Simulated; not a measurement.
Reactions of C₃H₆F₂Si, SMILES `C[SiH2]C=C(F)F`.

Isolated molecules relaxed with PBE0-D4/def2-TZVP; ΔE leaves out vibrations. CCSD(T)/CBS adds triple-zeta CCSD(T) − MP2 to the extrapolated MP2 energy (def2 sets, frozen cores). This one scheme is used for every species. Each species was taken in one conformer, which may not be the lowest.

Question: Order these by ΔE at CCSD(T)/CBS, lowest first. (Best estimate.)
A. `C[SiH2]C=C(F)F` + `N[SiH](O)Cl` → `C[SiH2][SiH](N)O` + `FC(F)=CCl`
B. `C[SiH2]C=C(F)F` + `F[SiH2][NH][AlH2]` → `C[SiH2]N[SiH2]F` + `FC(F)=[CH][AlH2]`
C. `C[SiH2]C=C(F)F` + `[BH2][AlH][OH]` → `[BH2][AlH][O][SiH2]C` + `C=C(F)F`
D. `C[SiH2]C=C(F)F` + H₂O → `C[SiH2]O` + `C=C(F)F`
E. `C[SiH2]C=C(F)F` + `OB(O)S` → `C[SiH2]SB(O)O` + `C=C(F)F`
F. `C[SiH2]C=C(F)F` + `FC[SiH2]F` → `C[SiH2]C[SiH2]F` + `FC=C(F)F`

Answer: C (-24.7 kcal/mol), D (-18.5 kcal/mol), E (-14.5 kcal/mol), F (+0.1 kcal/mol), B (+6.9 kcal/mol), A (+53.0 kcal/mol).

Largest T1 diagnostic: 0.013, for `FC=C(F)F`.

Wall-clock times of runs on species here: PBE0-D4/def2-TZVP vibrational analysis (11 runs), 0.8 s to 2.3 min each. They ran on 2 to 4 threads of various Arm Neoverse and Intel Xeon processors (where recorded). Some shared hosts; development build.
